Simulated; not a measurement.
Reactions of C2H4B2 (`BB1C=C1`).

Isolated molecules relaxed with PBE0-D4/def2-TZVP; ΔE leaves out vibrations. CCSD(T)/CBS adds triple-zeta CCSD(T) − MP2 to the extrapolated MP2 energy (def2 sets, frozen cores). This one scheme is used for every species. DFT in def2-TZVPP. For Br, Ga outer-core shells are correlated without core-valence functions, which leaves a few kJ/mol of doubt a bond. Scalar relativity is left out up to krypton. Each species was taken in one conformer, which may not be the lowest.

```json
{"reaction": "`BB1C=C1` + `C[SiH2]Cl` → `B[SiH](C)Cl` + `B1C=C1`", "ωB97M-V (kcal/mol)": "8.4", "CCSD(T)/CBS(def2) (kcal/mol)": "8.1"}
{"reaction": "`BB1C=C1` + HCl → `ClB1C=C1` + BH₃", "ωB97M-V (kcal/mol)": "-13.4", "CCSD(T)/CBS(def2) (kcal/mol)": "-13.1"}
{"reaction": "`BB1C=C1` + H–F → `FB1C=C1` + BH₃", "ωB97M-V (kcal/mol)": "-21.6", "CCSD(T)/CBS(def2) (kcal/mol)": "-19.7"}
{"reaction": "`BB1C=C1` + `FCC[SiH3]` → `BC(F)C[SiH3]` + `B1C=C1`", "ωB97M-V (kcal/mol)": "1.9", "CCSD(T)/CBS(def2) (kcal/mol)": "2.9"}
{"reaction": "`BB1C=C1` + HBr → `BrB1C=C1` + BH₃", "ωB97M-V (kcal/mol)": "-11.7", "CCSD(T)/CBS(def2) (kcal/mol)": "-12.6"}
{"reaction": "`BB1C=C1` + `C[SiH](O)F` → `BO[SiH](C)F` + `B1C=C1`", "ωB97M-V (kcal/mol)": "-31.3", "CCSD(T)/CBS(def2) (kcal/mol)": "-30.7"}
{"reaction": "`BB1C=C1` + `[F][GaH2]` → `FB1C=C1` + `[BH2][GaH2]`", "ωB97M-V (kcal/mol)": "5.3", "CCSD(T)/CBS(def2) (kcal/mol)": "4.8"}
```

Largest T1 diagnostic: 0.014, for `[F][GaH2]`.

Wall times of runs on species here (2 to 13 atoms): PBE0-D4/def2-TZVPP single point (17 runs), 0.15 to 6.5 s each; wB97M-V/def2-TZVPP single point (17 runs), 0.55 to 21 s each; CCSD(T)/def2-TZVPP single point (17 runs), 0.25 s to 9.1 min each; PBE0-D4/def2-TZVP vibrational analysis (16 runs), 1.2 s to 5.4 min each. They ran on 2 to 4 threads of various AMD EPYC and Arm Neoverse processors (where recorded). Some hosts were shared with other jobs. The program was a development build.
